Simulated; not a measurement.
`C=CCC1BC1` + NH₃ → `NCC1BC1` + `C=C`  (substitution at a C–C bond)

Gas-phase electronic energies from the program, PBE0-D4/def2-TZVP geometries. CBS: MP2 limit from def2 TZ/QZ plus the TZ coupled-cluster correction, frozen cores. This one scheme is used for every species. Functionals use def2-TZVPP. One conformer a species, not always the lowest.

```json
{"level": "ωB97M-V", "ΔE (kcal/mol)": "9.9", "difference from CCSD(T)/CBS": "-0.7"}
{"level": "B2PLYP", "ΔE (kcal/mol)": "9.4", "difference from CCSD(T)/CBS": "-1.2"}
{"level": "PBE", "ΔE (kcal/mol)": "9.0", "difference from CCSD(T)/CBS": "-1.6"}
{"level": "r2SCAN", "ΔE (kcal/mol)": "9.7", "difference from CCSD(T)/CBS": "-0.9"}
{"level": "PBE0", "ΔE (kcal/mol)": "9.4", "difference from CCSD(T)/CBS": "-1.2"}
{"level": "MP2/def2-TZVPP", "ΔE (kcal/mol)": "11.7", "difference from CCSD(T)/CBS": "1.1"}
{"level": "SCS-MP2/def2-TZVPP", "ΔE (kcal/mol)": "10.6", "difference from CCSD(T)/CBS": "0.0"}
{"level": "CCSD(T)/def2-TZVPP", "ΔE (kcal/mol)": "10.4", "difference from CCSD(T)/CBS": "-0.2"}
{"level": "HF/def2-QZVPP", "ΔE (kcal/mol)": "7.7", "difference from CCSD(T)/CBS": "-2.9"}
{"level": "MP2/def2-QZVPP", "ΔE (kcal/mol)": "11.8", "difference from CCSD(T)/CBS": "1.2"}
{"level": "CCSD(T)/CBS", "ΔE (kcal/mol)": "10.6", "difference from CCSD(T)/CBS": "0"}
```

Largest T1 diagnostic among the species: 0.011.

The D4 term adds +1.5 kcal/mol with B3LYP and +0.9 kcal/mol with PBE0; it sums over pairs of atoms, weighted by their polarisabilities, and B3LYP, whose exchange is more repulsive, gets the larger term. In def2-TZVPP, CCSD(T) changes the Hartree–Fock value by +2.7 kcal/mol (the triples alone add +0.4 kcal/mol) and MP2 changes it by +4.0 kcal/mol.

B3LYP here is the variant with VWN-RPA as its local correlation; programs differ in this.

CCSD(T)/CBS has its own doubt, a few kJ/mol and more with outer-core shells, so smaller differences from it don't rank the levels.

Wall times of runs on species here (4 to 15 atoms): B97M-V/def2-TZVPP single point (2 runs), 1.2 to 1.6 s each on 2 threads; wB97M-V/def2-TZVPP single point (4 runs), 1.9 to 17 s each on 2 to 4 threads; PBE0-D4/def2-TZVP relaxation (4 runs), 2.4 to 55 s each on 2 to 4 threads; CCSD(T)/def2-TZVPP single point (4 runs), 1.6 s to 21 min each on 2 to 4 threads. They ran on various AMD EPYC and Arm Neoverse processors. The hosts were shared, and the program was a development build.
